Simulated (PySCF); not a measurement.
lithium atom (Li), doublet.

The PySCF input:
```python
from pyscf import gto, scf, dft

mol = gto.Mole()
mol.atom = '''
    Li    0.000000    0.000000    0.000000
'''
mol.basis = 'cc-pvtz'
mol.charge = 0
mol.spin = 1
mol.verbose = 4
mol.build()

mf = dft.UKS(mol)
mf.xc = 'pbe'
mf = mf.density_fit(auxbasis='def2-universal-jkfit')
mf.kernel()
```

What number of basis functions does DF-PBE/cc-pVTZ (PySCF) give?

30

Estimate the HOMO energy that DF-PBE/cc-pVTZ returns for this input.

-3.22 eV

These values belong to the state on which the SCF converged, which isn't shown to be the lowest.
